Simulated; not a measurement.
## Two structures, one formula

The two ends of one reaction step of CH₈O₂Si, singlet (PBE0-D4/def2-TZVP).

A:

Si1  (0.047, -1.118, -0.702)
O2  (1.302, 2.235, 0.703)
H3  (-0.251, -1.914, -1.921)
H4  (1.165, -1.785, 0.034)
O5  (0.492, 0.369, -1.233)
H6  (0.929, 3.110, 0.569)
C7  (-1.445, -1.072, 0.418)
H8  (2.254, 2.359, 0.735)
H9  (0.769, 1.013, -0.563)
H10  (-1.722, -2.083, 0.729)
H11  (-2.303, -0.624, -0.089)
H12  (-1.238, -0.489, 1.320)
(Å)

B:

```
12
angstrom
Si 1.0637 -0.0507 -0.9643
O 1.1295 1.2901 -0.0171
H -0.2372 -0.1601 -1.6627
H 1.3099 -1.1653 -0.0209
O 2.1651 -0.0404 -2.1822
H -1.0777 0.3434 1.5442
C -1.8834 -0.3833 1.4422
H 0.8949 2.1285 -0.4180
H 3.0926 -0.0808 -1.9445
H -1.4609 -1.3851 1.3637
H -2.4620 -0.1632 0.5450
H -2.5345 -0.3332 2.3146
```

Basis: def2-TZVPP; cores frozen in the correlated methods. B3LYP uses VWN-RPA correlation.

(1) Which structure is lower at CCSD(T), and by how much? (Judge from chemistry; the value comes from the calculation.)

No T1 diagnostic of these runs exceeds 0.011.

Answers

(1) By the calculation: B, by 21.95 kcal/mol (electronic energy, against the other). By their contacts, A is a complex of CH₆OSi ([CH3][SiH2][OH]) + H₂O and B is a complex of SiH₄O₂ ([OH][SiH2][OH]) + CH₄.

All methods give the same order:

| method | E(B) − E(A) (kcal/mol) |
| --- | --- |
| SPW92 | -17.54 |
| PBE-D4 | -19.28 |
| BLYP-D4 | -21.79 |
| r2SCAN-D4 | -21.83 |
| B97M-V | -22.45 |
| PBE0-D4 | -19.88 |
| B3LYP-D4 | -22.17 |
| r2SCAN0-D4 | -21.81 |
| BHLYP-D4 | -23.23 |
| CAM-B3LYP-D4 | -22.51 |
| wB97X-V | -21.81 |
| wB97M-V | -21.64 |
| B2PLYP | -22.69 |
| PBE-QIDH | -21.13 |
| RPA on PBE | -22.14 |
| HF | -26.21 |
| MP2 | -22.22 |
| CCSD | -22.48 |
| CCSD(T) | -21.95 |

Labels in which every atom is bracketed show which atoms are joined, not bond orders.

For scale, one of the runs: CCSD(T)/def2-TZVPP, 247 basis functions, launched by `dft run in.yaml --threads 4 --pin off --events-out ev --progress --plain --max-ram 9574MiB`. The run took 2.5 min on 4 CPU threads of an Intel Xeon (shared host), with 5.2 GiB of host memory at its peak.
